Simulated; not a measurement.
`OBCCl` + HCl → `ClCCl` + `BO`  (substitution at a C–B bond)

Program: an electronic-structure code. Geometries: PBE0-D4/def2-TZVP. ΔE: electronic, gas phase. CCSD(T)/CBS is the MP2 limit (def2-TZVPP, def2-QZVPP) plus CCSD(T) − MP2 in def2-TZVPP, frozen cores. This one scheme is used for every species. DFT in def2-TZVPP. B3LYP here is the variant with VWN-RPA as its local correlation; programs differ in this. Each species was taken in one conformer, which may not be the lowest.

| level | ΔE (kcal/mol) |
| --- | --- |
| B3LYP-D4 | 21.5 |
| BLYP | 19.8 |
| B3LYP | 20.9 |
| CCSD(T)/def2-SVP | 23.8 |

(1) What does CCSD(T)/CBS give? (An estimate is asked.)

Largest T1 diagnostic among the species: 0.014.

## Answers

(1) The program gave: +22.2 kcal/mol. The listed levels differ from it by -0.7, -2.4, -1.3, 1.6 kcal/mol.

At CCSD(T), def2-SVP lies +1.6 kcal/mol from the extrapolated value and def2-TZVPP +0.3 kcal/mol. From PBE to PBE0 (25 % exact exchange), in def2-TZVPP and without D4, ΔE moves by +0.8 kcal/mol.

CCSD(T)/CBS has its own doubt, a few kJ/mol and more with outer-core shells, so smaller differences from it don't rank the levels.

Wall-clock times of runs on species here (2 to 8 atoms): CCSD(T)/def2-SVP single point (4 runs), 0.1 to 2.3 s each; CCSD(T)/def2-QZVPP single point (3 runs), 0.95 to 37 s each. They ran on 2 to 4 threads of Arm Neoverse N1 or Arm Neoverse V2 (where recorded). Some hosts were shared, and the program was a development build.
